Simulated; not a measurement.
Gas-phase electronic energies from the program, PBE0-D4/def2-TZVP geometries. CCSD(T)/CBS is the MP2 limit (def2-TZVPP, def2-QZVPP) plus CCSD(T) − MP2 in def2-TZVPP, frozen cores. For Se outer-core shells are correlated without core-valence functions, which leaves a few kJ/mol of doubt a bond. Scalar relativity is left out up to krypton. One conformer a species, not always the lowest.

Reaction (ligand exchange at a B–Se bond): `CC[Se]BF` + `C#C[SeH]` → `C#C[Se]BF` + `CC[SeH]`

`CC[Se]BF`:

Cartesian coordinates in Å:
```
C -1.164 -0.310 0.879
C -0.101 -0.991 0.047
Se 0.210 -0.103 -1.679
B 1.372 1.316 -1.115
F 1.743 1.441 0.152
H -1.332 -0.869 1.804
H -2.113 -0.250 0.342
H -0.863 0.704 1.148
H -0.383 -2.011 -0.215
H 0.858 -1.027 0.561
H 1.774 2.099 -1.923
```

`C#C[SeH]`:

```xyz
5

C     0.189    0.236   -1.270
C     0.202    0.123   -0.072
Se    0.350    0.024    1.742
H     0.168    0.331   -2.330
H    -0.910   -0.714    1.929
```

`C#C[Se]BF`:

Cartesian coordinates in Å:
```
C 1.762 1.274 0.123
C 1.181 0.237 -0.059
Se 0.383 -1.378 -0.353
B -1.475 -0.893 -0.063
F -1.838 0.328 0.252
H 2.267 2.197 0.286
H -2.281 -1.765 -0.186
```

`CC[SeH]`:

```xyz
9

C    -0.689    0.599   -0.364
C     0.200   -0.067    0.662
Se    0.879   -1.819    0.108
H    -1.067    1.551    0.020
H    -1.542   -0.034   -0.617
H    -0.142    0.805   -1.287
H    -0.345   -0.283    1.583
H     1.056    0.553    0.926
H     1.650   -1.305   -1.031
```

| level | ΔE (eV) |
| --- | --- |
| SCS-MP2/def2-TZVPP | 0.07 |
| HF/def2-QZVPP | 0.03 |

Q: What does CCSD(T)/CBS give? (Best estimate.)

A: Computed: +0.08 eV. The listed levels differ from it by -0.01, -0.05 eV.

Largest T1 diagnostic among the species: 0.013.

In def2-TZVPP, CCSD(T) changes the Hartree–Fock value by +0.04 eV (the triples alone add +0.01 eV) and MP2 changes it by +0.04 eV.

CCSD(T)/CBS has its own doubt, a few kJ/mol and more with outer-core shells, so smaller differences from it don't rank the levels.

Wall times of runs on species here (5 to 11 atoms): PBE0-D4/def2-TZVPP single point (4 runs), 1.5 to 3.9 s each on 2 to 4 threads; MP2/def2-QZVPP single point (4 runs), 8 to 30 s each on 2 to 4 threads; PBE0-D4/def2-TZVP relaxation (4 runs), 9 to 41 s each on 2 to 4 threads; CCSD(T)/def2-TZVPP single point (4 runs), 15 s to 5.1 min each on 2 to 4 threads; PBE0-D4/def2-TZVP vibrational analysis (3 runs), 39 s to 2.8 min each on 2 threads. They ran on various AMD EPYC, Arm Neoverse and Intel Xeon processors (where recorded). Some hosts were shared, and the program was a development build.
